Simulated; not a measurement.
All-electron atom: Db2+ in [Rn] 5f14 6d1.75 7s1 7p0.25 (fractional occupations, a model configuration).

Method: scalar-relativistic Kohn-Sham, SCAN, spin-polarised, spherical densities, finite nucleus; open shells are filled with parallel spins first (spin-orbit coupling, left out, can overturn this in heavy ions); meta-GGA in the generalised Kohn-Sham scheme; Fermi nuclear charge, rms radius 5.96 fm (estimated from 0.836 A^(1/3) + 0.57 fm); computed with a radial shooting solver on a logarithmic mesh with Libxc functionals.

Energy parts (eV):
| part | energy |
|---|---|
| total | -1073576.21 |
| kinetic | 1351367.93 |
| electron-nucleus | -2797134.24 |
| Hartree | 388628.07 |
| exchange-correlation | -16437.97 |

Orbitals (lengths in bohr, moments of r in powers of bohr):
orbital,occ.,eigenvalue (eV),<r>
1s up,1,-161807.0,0.01105
1s down,1,-161807.0,0.01105
2s up,1,-31991.83,0.04632
2s down,1,-31991.79,0.04632
2p up,3,-25071.97,0.04520
2p down,3,-25071.92,0.04520
3s up,1,-8440.661,0.1202
3s down,1,-8440.651,0.1202
3p up,3,-6569.247,0.1278
3p down,3,-6569.234,0.1278
3d up,5,-5268.214,0.1174
3d down,5,-5268.185,0.1174
4s up,1,-2337.571,0.2571
4s down,1,-2337.525,0.2571
4p up,3,-1728.854,0.2832
4p down,3,-1728.817,0.2832
4d up,5,-1230.674,0.2926
4d down,5,-1230.623,0.2926
4f up,7,-744.8748,0.2807
4f down,7,-744.8214,0.2807
5s up,1,-575.0015,0.5164
5s down,1,-574.9266,0.5165
5p up,3,-377.6462,0.5889
5p down,3,-377.6155,0.5889
5d up,5,-202.1905,0.6731
5d down,5,-202.1442,0.6729
5f up,7,-42.2101,0.8985
5f down,7,-41.9365,0.8921
6s up,1,-101.8159,1.119
6s down,1,-101.2517,1.114
6p up,3,-55.8716,1.422
6p down,3,-54.6607,1.401
6d up,1.75,-20.5882,2.128
7s up,1,-22.6122,2.694
7p up,0.25,-13.4385,3.540

The highest occupied level is 7p up at -13.439 eV. The electron density at the nucleus is 2.136e+07 e/bohr^3 (large components only).

Run on one thread of a shared host, so times are rough (Intel(R) Xeon(R) Platinum 8375C CPU @ 2.90GHz): 0.35 s of CPU time, 0.35 s wall, 12 iterations on 2338 mesh points.

Empty levels of this run are not shown, since the potential may be unsettled where no density lies.
